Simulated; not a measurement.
Values are calculated unless marked as measured or tabulated.
Po LXXVI, 9 electrons, occupied as [He] 2s2 2p5 (the NIST ground configuration).

Level of theory: Dirac Kohn-Sham, BLYP, spin-unpolarised, spherical densities, finite nucleus; open shells fill j = l - 1/2 first; Fermi nuclear charge, rms radius 5.5628 fm (a radial shooting solver on a logarithmic mesh with Libxc functionals).

Energy parts (Ry):
| part | energy |
|---|---|
| total | -27934.4574 |
| kinetic | 34559.1427 |
| electron-nucleus | -63805.4530 |
| Hartree | 1612.6088 |
| exchange-correlation | -300.7558 |

Orbitals (lengths in bohr, moments of r in powers of bohr):
orbital  occ.  eigenvalue (Ry)       <r^4>  small-component weight
1s1/2       2        -7411.426   3.116e-07                1.03e-01
2s1/2       2        -1761.663  0.00004052                2.48e-02
2p1/2       2        -1725.801  0.00002332                2.48e-02
2p3/2       3        -1536.708  0.00003786                2.19e-02

The highest occupied level is 2p3/2 at -20908 eV. The electron density at the nucleus is 3.1e+06 e/bohr^3.

Cost: the calculation behind this needed 0.03 s of wall time on one thread (processor not recorded).
